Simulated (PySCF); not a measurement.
PySCF input for Al(Cl)2(Me)(NH3) (CH₆AlCl₂N), SMILES N.[CH3][Al]([Cl])[Cl] (of its parts, which are bonded in the computed structure), neutral, multiplicity 1, PBE-D3(BJ)/def2-SVP. Geometry optimised at PBE-D3(BJ)/def2-SVP. The structure was generated by enumeration; whether it is a known compound was not checked.

```python
import numpy as np
from pyscf import gto, scf, dft, df
from pyscf.hessian import thermo

mol = gto.M(
    atom='''
    Al    0.13622232    0.30824310   -0.00000000
    Cl    0.30183947   -0.85642883    1.81109244
    Cl    0.30183947   -0.85642883   -1.81109244
    C     0.85684883    2.12692160   -0.00000000
    H     1.96680538    2.10609107   -0.00000001
    H     0.54751221    2.70095778   -0.89924355
    H     0.54751221    2.70095777    0.89924355
    N    -1.91407166    0.48430265    0.00000000
    H    -2.28156406    0.00142203   -0.83394435
    H    -2.28156406    0.00142203    0.83394437
    H    -2.27472518    1.44892089    0.00000000
    ''',
    basis='def2-SVP',
    charge=0,
    spin=0,
    max_memory=1600,
    verbose=3,
)
mf = dft.RKS(mol, xc='pbe').density_fit(auxbasis='def2-universal-jkfit')
mf.disp = 'd3bj'
mf.grids.level = 3
mf.conv_tol = 1e-11
mf.max_cycle = 100
mf.kernel()

# [left out here: the lines that compute and print the analytic Hessian (its translational invariance restored by hand, since the grid's response is missing), thermochemistry and intensities]
```

Log of the run:

```
converged SCF energy = -1258.42381638003

WARN: DFTD3 does not support analytical Hessian, using finite difference


WARN: Mole.unit (angstrom) is changed to Bohr

Mode                                 0                   1                   2
Irrep
Freq [cm^-1]                       94.1485            106.9308            121.4979
Reduced mass [au]                   1.0180              1.0588              4.5267
Force const [Dyne/A]                0.0053              0.0071              0.0394
Char temp [K]                     135.4588            153.8497            174.8084
Normal mode                   x     y     z       x     y     z       x     y     z
       0  Al                -0.00 -0.00  0.00   -0.00 -0.00 -0.00   -0.00  0.02  0.00
       1  Cl                 0.01 -0.01 -0.00    0.02  0.01 -0.00    0.02 -0.05 -0.05
       2  Cl                -0.01  0.01 -0.00   -0.02 -0.01 -0.00    0.02 -0.05  0.05
       3   C                 0.00 -0.00  0.02   -0.00 -0.00  0.03   -0.10  0.06  0.00
       4   H                 0.00 -0.00  0.18   -0.00  0.00  0.59   -0.10  0.16  0.00
       5   H                 0.12 -0.04 -0.05    0.44 -0.14 -0.21   -0.15  0.03  0.00
       6   H                -0.12  0.04 -0.05   -0.44  0.14 -0.21   -0.15  0.03 -0.00
       7   N                -0.00 -0.00 -0.00    0.00  0.00 -0.02    0.01  0.13 -0.00
       8   H                 0.00 -0.47  0.27    0.01  0.13 -0.10   -0.04  0.16  0.00
       9   H                -0.00  0.47  0.27   -0.01 -0.13 -0.10   -0.04  0.16 -0.00
      10   H                -0.00 -0.00 -0.56    0.00  0.00  0.14    0.10  0.16 -0.00
Mode                                 3                   4                   5
Irrep
Freq [cm^-1]                      126.6022            152.7604            159.8565
Reduced mass [au]                   3.0426              3.0253              4.8028
Force const [Dyne/A]                0.0287              0.0416              0.0723
[...]
       7   N                -0.11  0.04 -0.00   -0.09  0.03 -0.00   -0.16  0.01  0.00
       8   H                -0.15  0.07  0.00   -0.05 -0.01  0.00   -0.18  0.01  0.01
       9   H                -0.15  0.07 -0.00   -0.05 -0.01 -0.00   -0.18  0.01 -0.01
      10   H                -0.04  0.07 -0.00   -0.18 -0.01  0.00   -0.20 -0.00 -0.00
Mode                                 9                  10                  11
Irrep
Freq [cm^-1]                      489.0303            562.7941            593.6354
Reduced mass [au]                   4.6972              1.3674              1.3086
Force const [Dyne/A]                0.6619              0.2552              0.2717
Char temp [K]                     703.6058            809.7355            854.1092
Normal mode                   x     y     z       x     y     z       x     y     z
       0  Al                 0.00 -0.00 -0.12   -0.01  0.03 -0.00    0.00 -0.00 -0.05
       1  Cl                 0.01 -0.04  0.06    0.01 -0.00  0.01   -0.00 -0.01  0.01
       2  Cl                -0.01  0.04  0.06    0.01 -0.00 -0.01    0.00  0.01  0.01
       3   C                 0.00  0.00 -0.02    0.01 -0.11 -0.00   -0.00  0.00 -0.07
       4   H                -0.00  0.00  0.03    0.00  0.18  0.00   -0.00 -0.00  0.13
       5   H                 0.03  0.10  0.03   -0.19 -0.20  0.01    0.12  0.34  0.11
       6   H                -0.03 -0.10  0.03   -0.19 -0.20 -0.01   -0.12 -0.34  0.11
       7   N                -0.00 -0.00 -0.06    0.01  0.09  0.00   -0.00 -0.00  0.08
       8   H                -0.27 -0.01  0.07    0.29 -0.16  0.01    0.45  0.01 -0.13
       9   H                 0.27  0.01  0.07    0.29 -0.16 -0.01   -0.45 -0.01 -0.13
      10   H                 0.00 -0.00  0.07   -0.55 -0.12 -0.00    0.00  0.00 -0.15
Mode                                12                  13                  14
Irrep
Freq [cm^-1]                      649.1891            699.5096            700.5578
Reduced mass [au]                   1.9743              1.5905              2.0357
Force const [Dyne/A]                0.4902              0.4585              0.5886
Char temp [K]                     934.0386           1006.4386           1007.9467
Normal mode                   x     y     z       x     y     z       x     y     z
       0  Al                -0.07 -0.06 -0.00    0.00  0.00  0.09   -0.01 -0.11  0.00
       1  Cl                 0.00  0.01 -0.01   -0.00  0.00 -0.01   -0.00  0.01 -0.01
       2  Cl                 0.00  0.01  0.01    0.00 -0.00 -0.01   -0.00  0.01  0.01
       3   C                 0.14  0.07  0.00    0.00 -0.00 -0.11   -0.03  0.11 -0.00
       4   H                 0.14  0.62  0.00    0.00  0.00  0.18   -0.02 -0.19  0.00
       5   H                -0.18 -0.02  0.03    0.13  0.41  0.13    0.20  0.22 -0.01
       6   H                -0.18 -0.02 -0.03   -0.13 -0.41  0.13    0.20  0.22  0.01
       7   N                 0.01 -0.02  0.00   -0.00 -0.00 -0.05    0.01  0.06 -0.00
       8   H                -0.02  0.01 -0.00   -0.27 -0.01  0.08    0.20 -0.11  0.02
       9   H                -0.02  0.01  0.00    0.27  0.01  0.08    0.20 -0.11 -0.02
      10   H                 0.08  0.01 -0.00    0.00  0.00  0.09   -0.37 -0.08  0.00
Mode                                15                  16                  17
Irrep
Freq [cm^-1]                     1159.0651           1172.6025           1377.1990
Reduced mass [au]                   1.2110              1.2529              1.0517
Force const [Dyne/A]                0.9586              1.0150              1.1752
Char temp [K]                    1667.6367           1687.1139           1981.4828
Normal mode                   x     y     z       x     y     z       x     y     z
       0  Al                -0.00  0.00  0.00    0.00  0.01  0.00   -0.00  0.00 -0.00
       1  Cl                -0.00 -0.00  0.00   -0.00 -0.00  0.00    0.00 -0.00 -0.00
       2  Cl                -0.00 -0.00 -0.00   -0.00 -0.00 -0.00    0.00 -0.00  0.00
       3   C                 0.01  0.01 -0.00   -0.05 -0.12  0.00   -0.06  0.02 -0.00
       4   H                 0.00 -0.06 -0.00   -0.02  0.51 -0.00   -0.03  0.35  0.00
       5   H                -0.04 -0.04 -0.02    0.27  0.38  0.19    0.40 -0.33 -0.38
       6   H                -0.04 -0.04  0.02    0.27  0.38 -0.19    0.40 -0.33  0.38
       7   N                 0.11 -0.00  0.00    0.01 -0.00  0.00    0.00 -0.00  0.00
       8   H                -0.48  0.10  0.18   -0.06  0.01  0.02   -0.01 -0.00  0.00
       9   H                -0.48  0.10 -0.18   -0.06  0.01 -0.02   -0.01 -0.00 -0.00
      10   H                -0.48 -0.19 -0.00   -0.06 -0.02 -0.00   -0.00 -0.00 -0.00
Mode                                18                  19                  20
Irrep
Freq [cm^-1]                     1384.8477           1555.7474           1572.8856
Reduced mass [au]                   1.0506              1.0551              1.0560
Force const [Dyne/A]                1.1872              1.5046              1.5392
Char temp [K]                    1992.4875           2238.3741           2263.0322
Normal mode                   x     y     z       x     y     z       x     y     z
       0  Al                -0.00  0.00  0.00    0.00  0.00  0.00   -0.00 -0.00  0.00
       1  Cl                 0.00 -0.00 -0.00    0.00  0.00 -0.00    0.00 -0.00 -0.00
       2  Cl                -0.00  0.00 -0.00   -0.00 -0.00 -0.00    0.00 -0.00  0.00
       3   C                -0.00  0.00  0.06    0.00 -0.00 -0.00   -0.00  0.00 -0.00
       4   H                -0.00  0.00 -0.71   -0.00  0.00  0.01   -0.00 -0.00  0.00
       5   H                 0.46  0.10 -0.05   -0.01 -0.00  0.00    0.01  0.00 -0.00
       6   H                -0.46 -0.10 -0.05    0.01  0.00  0.00    0.01  0.00  0.00
       7   N                -0.00  0.00 -0.00   -0.00  0.00  0.06    0.00 -0.06  0.00
       8   H                -0.01  0.01  0.00   -0.23  0.39 -0.08    0.13  0.51 -0.38
       9   H                 0.01 -0.01  0.00    0.23 -0.39 -0.08    0.13  0.51  0.38
      10   H                 0.00  0.00 -0.01    0.00  0.00 -0.73   -0.28 -0.15 -0.00
Mode                                21                  22                  23
Irrep
Freq [cm^-1]                     2962.0962           3056.7969           3061.0810
Reduced mass [au]                   1.0366              1.1011              1.0991
Force const [Dyne/A]                5.3584              6.0620              6.0677
Char temp [K]                    4261.7969           4398.0501           4404.2141
Normal mode                   x     y     z       x     y     z       x     y     z
       0  Al                 0.00  0.00 -0.00   -0.00  0.00 -0.00    0.00 -0.00 -0.00
       1  Cl                -0.00 -0.00  0.00   -0.00 -0.00  0.00   -0.00  0.00 -0.00
       2  Cl                -0.00 -0.00 -0.00    0.00  0.00  0.00   -0.00  0.00  0.00
       3   C                -0.01 -0.05 -0.00   -0.00  0.00 -0.09    0.08 -0.03 -0.00
       4   H                 0.51 -0.03  0.00    0.00 -0.00 -0.02   -0.81  0.01 -0.00
       5   H                -0.17  0.29 -0.48    0.19 -0.35  0.54   -0.08  0.18 -0.29
       6   H                -0.17  0.29  0.48   -0.19  0.35  0.54   -0.08  0.18  0.29
       7   N                -0.00 -0.00  0.00    0.00  0.00  0.00   -0.00 -0.00  0.00
       8   H                -0.00  0.00  0.00    0.00  0.00  0.00    0.00  0.00  0.00
       9   H                -0.00  0.00 -0.00   -0.00 -0.00  0.00    0.00  0.00 -0.00
      10   H                -0.00  0.00 -0.00   -0.00  0.00 -0.00   -0.00  0.00 -0.00
Mode                                24                  25                  26
Irrep
Freq [cm^-1]                     3363.1341           3485.8683           3500.7434
Reduced mass [au]                   1.0284              1.0917              1.0917
Force const [Dyne/A]                6.8534              7.8160              7.8827
Char temp [K]                    4838.8011           5015.3884           5036.7904
Normal mode                   x     y     z       x     y     z       x     y     z
       0  Al                 0.00 -0.00 -0.00   -0.00  0.00 -0.00    0.00  0.00 -0.00
       1  Cl                -0.00  0.00 -0.00   -0.00  0.00 -0.00   -0.00  0.00 -0.00
       2  Cl                -0.00  0.00  0.00    0.00 -0.00 -0.00   -0.00  0.00  0.00
       3   C                -0.00 -0.00  0.00    0.00 -0.00  0.00    0.00 -0.00  0.00
       4   H                -0.00 -0.00  0.00    0.00 -0.00  0.00   -0.00  0.00 -0.00
       5   H                 0.00  0.00 -0.00   -0.00  0.00 -0.00   -0.00  0.00 -0.00
       6   H                 0.00  0.00 -0.00    0.00 -0.00 -0.00   -0.00  0.00  0.00
       7   N                 0.04  0.00 -0.00   -0.00 -0.00 -0.08   -0.00  0.08 -0.00
       8   H                -0.19 -0.28 -0.48    0.24  0.32  0.54   -0.13 -0.15 -0.29
       9   H                -0.19 -0.28  0.48   -0.24 -0.32  0.54   -0.13 -0.15  0.29
      10   H                -0.16  0.49 -0.00   -0.00  0.00 -0.01    0.28 -0.76 -0.00
temperature 298.1500 [K]
pressure 101325.00 [Pa]
Rotational constants [GHz] 2.30053 1.56773 1.37148
Symmetry number 1
Zero-point energy (ZPE) 0.07547 [Eh]   198143.598 [J/mol]
                           tot       elec      trans        rot        vib
Entropy [J/mol/K]       393.719      0.000    169.447    119.516    104.756
Cv [J/mol/K]            121.581      0.000     12.472     12.472     96.638
Cp [J/mol/K]            129.896      0.000     20.786     12.472     96.638
Internal energy [J/mol]                      3718.434   3718.434 214638.121
Internal energy [Eh]   -1258.33923  -1258.42382
Enthalpy [J/mol]                             6197.391   3718.434 214638.121
Enthalpy [Eh]          -1258.33829
Gibbs free energy [J/mol]                  -44323.282 -31915.315 183405.196
Gibbs free energy [Eh] -1258.38300
mode   freq/cm-1   IR/(km/mol)
   1       94.15         0.018
   2      106.93         0.040
   3      121.50         7.346
   4      126.60         5.179
   5      152.76         0.037
   6      159.86         0.275
   7      186.96        25.848
   8      394.16        11.925
   9      437.32        20.030
  10      489.03        40.927
  11      562.79         4.034
  12      593.64        16.423
  13      649.19        63.541
  14      699.51       178.448
  15      700.56       137.914
  16     1159.07       228.467
  17     1172.60        20.990
  18     1377.20         0.941
  19     1384.85         1.301
  20     1555.75        18.444
  21     1572.89        16.622
  22     2962.10         4.760
  23     3056.80        11.006
  24     3061.08         5.277
  25     3363.13        12.155
  26     3485.87        55.050
  27     3500.74        44.299
max |gradient| / (hartree/bohr): 3.655504172006316e-05
APT charges: [ 1.5472e+00 -6.0960e-01 -6.0960e-01 -4.4060e-01  2.5100e-02  1.1000e-03
  1.1000e-03 -5.3440e-01  2.1320e-01  2.1320e-01  1.9330e-01]
```

The run converged.

Cost: roughly 120 core-seconds.
